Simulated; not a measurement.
Which method gave which barrier?

Saddle point of CH5AlF2O, singlet (CH₃AlF₂ ([CH3][Al]([F])[F]) + H₂O → AlHOF₂ ([OH][Al]([F])[F]) + CH₄; bonds formed: C2–H5; dative contacts that become bonds: Al1–O6; bonds broken: Al1–C2, H5–O6), PBE0-D4/def2-TZVP structure:

Al1  (-0.051, -1.001, 0.296)
C2  (0.802, 0.779, -0.368)
F3  (0.343, -2.262, -0.684)
F4  (0.100, -1.208, 1.926)
H5  (-0.651, 0.583, -0.262)
O6  (-1.610, -0.147, -0.111)
H7  (1.526, 0.865, 0.450)
H8  (1.315, 0.476, -1.283)
H9  (0.463, 1.808, -0.536)
H10  (-2.238, 0.108, 0.571)
(Å)

Program: an electronic-structure code. Basis: def2-TZVPP, with def2-QZVPP for the basis limit. Cores are frozen in the correlated methods. Extrapolation: Hartree–Fock as exp(−7.88 √X), correlation as X^−2.97. Four methods, as single points on the PBE0-D4 structures, gave these electronic barriers from the start structure: 69.0, 82.3, 105.6, 139.6 kJ/mol.

(1) The methods were, in alphabetical order, BHLYP-D4, HF, PBE-D4, PBE0-D4. Which gave which? (A judgement: the text doesn't fix the answer.)

T1 diagnostic: at most 0.012.

## Answers

(1) The calculation gives: PBE-D4 69.0; PBE0-D4 82.3; BHLYP-D4 105.6; HF 139.6 kJ/mol. For comparison, CCSD(T) at an estimated basis limit (MP2 extrapolated from triple and quadruple zeta, plus CCSD(T) − MP2 in triple zeta) gives 95.6 kJ/mol.

The step is the kind of ligand exchange by which a precursor binds to a hydroxyl group, or is hydrolysed, in atomic layer deposition of oxides.

Labels in which every atom is bracketed show which atoms are joined, not bond orders.

For scale, one of the runs: CCSD(T)/def2-TZVPP, 236 basis functions, launched by `dft run in.yaml --threads 4 --pin off --events-out ev --progress --plain --max-ram 9574MiB`. Hardware: 4 CPU threads of an Intel Xeon, shared host. Wall time 3.1 min; peak host memory 4.6 GiB.
